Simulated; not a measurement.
**Ligand exchange: C2H6O + B(CH3)2(SH) → C2H6S + B(CH3)2(OH)**

Species: C2H6O (ethanol) `CCO`, singlet; B(CH3)2(SH), singlet; C2H6S (ethanethiol) `CCS`, singlet; B(CH3)2(OH), singlet. The partners trade OH for SH: C–OH and B–SH bonds give way to C–SH and B–OH.

Shapes, held fixed at every level: PBE0-D4/def2-TZVP. Flexible molecules stand in one conformer, not always the lowest. Programs: an electronic-structure code. The zero-point and thermal change to 298 K, harmonic and unscaled (PBE0-D4/def2-TZVP), is -0.4 kJ/mol.

| level | kind | ΔH(298 K) (kJ/mol) | less CCSD(T)/CBS estimate |
| --- | --- | --- | --- |
| r2SCAN-D4/def2-TZVPP | meta-GGA | -81.4 | +4.8 |
| B3LYP-D4/def2-TZVPP | global hybrid | -84.0 | +2.2 |
| PBE0-D4/def2-TZVPP | global hybrid | -80.2 | +6.0 |
| r2SCAN0-D4/def2-TZVPP | global hybrid | -83.0 | +3.2 |
| wB97X-V/def2-TZVPP | range-separated hybrid | -83.2 | +3.0 |
| B2PLYP/def2-TZVPP | double hybrid | -86.3 | -0.1 |
| CCSD/def2-SVP | coupled cluster or CI | -84.6 | +1.6 |
| CCSD(T)/CBS estimate | coupled cluster or CI | -86.2 | 0.0 |

The highest level, CCSD(T)/CBS estimate, gives ΔH(298 K) = -86.2 kJ/mol; the levels span -86.3 to -80.2. The column of differences is taken from that level and isn't an error. No measured value is set beside it here. The CBS estimate extrapolates MP2 from def2-TZVPP and def2-QZVPP and adds CCSD(T) − MP2 in the triple-zeta set, cores frozen.

Cost: 32 of the runs behind this (inputs of 9 to 11 atoms) took 1.1 s to 3.3 min of wall time each (median 4.1 s), on 2 to 4 threads of Intel Xeon Platinum 8259CL (where recorded). Of these: PBE0-D4/def2-TZVPP single point (4 runs), 1.6 to 3.9 s each; PBE0-D4/def2-TZVP vibrational analysis (4 runs), 50 s to 3.3 min each. The times give a sense of scale, and aren't a controlled comparison. Some hosts were shared, and the program was a development build.
